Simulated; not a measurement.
# ClGeHO: structure from calculated spectroscopic constants

These gas-phase data were calculated for one isomer of ClGeHO at B3LYP-D3(BJ)/def2-SVP (harmonic, unscaled wavenumbers; equilibrium rotational constants with average atomic masses):

- rotational constants: 22.92, 3.279, 2.868 GHz
- all wavenumbers above 1500 cm⁻¹: 2137

Candidates:

(1) `[OH][Ge][Cl]`, a singlet
(2) `[O]=[GeH][Cl]`, a singlet

**Question.** Which candidate do the data belong to?

**Answer.** Candidate (2). No mode falls between 3300 and 4000 cm⁻¹, where the O–H stretch of (1) would stand.

The same quantities for all candidates:

```tsv
	rotational constants (GHz)	wavenumbers above 1500 cm⁻¹	E above the lowest, B3LYP-D3(BJ)/def2-SVP (kcal/mol)
(1)	12.25, 3.617, 2.793	3783	0.0
(2)	22.92, 3.279, 2.868	2137	45.3
```

Each candidate is one conformer. Programs: an electronic-structure code.

Run times: 4 timed runs behind this (inputs of 4 atoms) needed 8.1 to 32 s of wall time each, on one thread of Arm Neoverse V2. The hosts were shared, and the program was a development build.
